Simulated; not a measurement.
Results of a calculation; reference values are marked as such.
Species: No XXVI. Configuration: [Xe] 4f14 5d9.

Code: a radial shooting solver on a logarithmic mesh with Libxc functionals. Model: Dirac Kohn-Sham, exchange-only PBE, spin-unpolarised, spherical densities, finite nucleus; open shells fill j = l - 1/2 first; Fermi nuclear charge, rms radius 5.9 fm (estimated from 0.836 A^(1/3) + 0.57 fm).

Energy parts (hartree):
| part | energy |
|---|---|
| total | -36525.9636 |
| kinetic | 47778.6870 |
| electron-nucleus | -95271.8800 |
| Hartree | 11518.5814 |
| exchange | -551.3520 |

Orbitals (lengths in bohr, moments of r in powers of bohr):
orbital,occ.,eigenvalue (hartree),<r^2>,small-component weight
1s1/2,2,-5516.597,0.0001930,1.63e-01
2s1/2,2,-1092.249,0.002789,3.92e-02
2p1/2,2,-1059.681,0.001866,3.96e-02
2p3/2,4,-821.3343,0.003020,3.18e-02
3s1/2,2,-301.8800,0.01815,1.37e-02
3p1/2,2,-286.5512,0.01608,1.37e-02
3p3/2,4,-230.1253,0.02207,1.14e-02
3d3/2,4,-206.0548,0.01634,1.13e-02
3d5/2,6,-195.3882,0.01789,1.07e-02
4s1/2,2,-98.03716,0.08206,5.19e-03
4p1/2,2,-90.82598,0.08057,5.10e-03
4p3/2,4,-75.24774,0.1054,4.22e-03
4d3/2,4,-63.89719,0.1018,4.01e-03
4d5/2,6,-61.15108,0.1092,3.81e-03
4f5/2,6,-46.25187,0.09652,3.48e-03
4f7/2,8,-45.47144,0.09980,3.40e-03
5s1/2,2,-39.43332,0.3156,1.94e-03
5p1/2,2,-36.32662,0.3296,1.86e-03
5p3/2,4,-31.81561,0.4151,1.56e-03
5d3/2,4,-27.09875,0.4591,1.40e-03
5d5/2,5,-26.34855,0.4853,1.34e-03

The highest occupied level is 5d5/2 at -716.98 eV. The density falls to 0.001 e/bohr^3 at r = 1.57 bohr.

Timing: the calculation behind this took 0.16 s on one thread (processor not recorded).
